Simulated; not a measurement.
The numbers below are computed, except where a source is named.
Species: Cm3+. Configuration: [Rn] 5f7 (the NIST ground configuration).

Code: a radial shooting solver on a logarithmic mesh with Libxc functionals. Model: scalar-relativistic Kohn-Sham, BLYP, spin-polarised, spherical densities, point nucleus; open shells are filled with parallel spins first (spin-orbit coupling, left out, can overturn this in heavy ions).

Energy parts (hartree):
part                       energy
total                 -31225.8323
kinetic                37517.5393
electron-nucleus      -79682.4966
Hartree                11450.0901
exchange-correlation    -510.9652

Orbitals (lengths in bohr, moments of r in powers of bohr):
orbital  occ.  eigenvalue (hartree)      <r^2>
1s down     1             -4741.389  0.0002308
1s up       1             -4741.389  0.0002308
2s up       1             -902.0363   0.003430
2s down     1             -902.0355   0.003430
2p up       3             -736.8329   0.003148
2p down     3             -736.8320   0.003148
3s up       1             -231.5990    0.02199
3s down     1             -231.5683    0.02199
3p up       3             -186.2525    0.02404
3p down     3             -186.2200    0.02404
3d up       5             -149.7129    0.02010
3d down     5             -149.6875    0.02009
4s up       1             -61.20961     0.1006
4s down     1             -61.18953     0.1006
4p up       3             -46.43710     0.1190
4p down     3             -46.42045     0.1190
4d up       5             -32.54547     0.1291
4d down     5             -32.52699     0.1291
4f up       7             -18.14879     0.1251
4f down     7             -18.11926     0.1249
5s up       1             -14.65828     0.4204
5s down     1             -14.56108     0.4182
5p up       3             -10.00757     0.5393
5p down     3              -9.88160     0.5361
5d up       5              -5.37270     0.7368
5d down     5              -5.22306     0.7333
6s up       1              -2.98820      1.986
6s down     1              -2.85235      2.029
6p up       3              -1.85560      3.025
6p down     3              -1.75637      3.150
5f up       7              -1.17426      1.707
5f down     0              -1.02886      1.848

The highest occupied level is 5f up at -31.953 eV. Spin moment in Bohr magnetons: 7. The density falls to 0.001 e/bohr^3 at r = 3.45 bohr. For comparison, the ionisation energy in NIST's Atomic Spectra Database is 37.7 eV (semi-empirical). In exact Kohn-Sham theory the highest level is minus the ionisation energy, but local and semilocal functionals leave it too shallow, through self-interaction and a potential that decays too fast; potentials with the right tail come closer. Summed over all electrons, <r^2> = 50.27 bohr^2, which gives a Langevin (diamagnetic) susceptibility term of -39.8 x 10^-6 cm^3/mol.

The calculation behind this needed 0.48 s of wall time on one thread (processor not recorded).
